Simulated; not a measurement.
All-electron atom: As in [Ar] 3d10 4s2 4p3. Method: Dirac Kohn-Sham, BP86, spin-unpolarised, spherical densities, point nucleus; open shells are shared between the two j in proportion to 2j + 1; computed with a radial shooting solver on a logarithmic mesh with Libxc functionals.

X-ray form factor f0, the Fourier transform of the density (f0(0) = 33):

| sin(theta)/lambda (1/angstrom) | f0 (electrons) |
|---|---|
| 0.05 | 32.276 |
| 0.1 | 30.483 |
| 0.15 | 28.322 |
| 0.2 | 26.241 |
| 0.25 | 24.371 |
| 0.3 | 22.686 |
| 0.4 | 19.664 |
| 0.5 | 16.940 |
| 0.6 | 14.513 |
| 0.8 | 10.762 |
| 1 | 8.426 |
| 1.25 | 6.828 |
| 1.5 | 5.921 |
| 2 | 4.617 |

The run behind this took 0.19 s of wall time on one thread (processor not recorded).
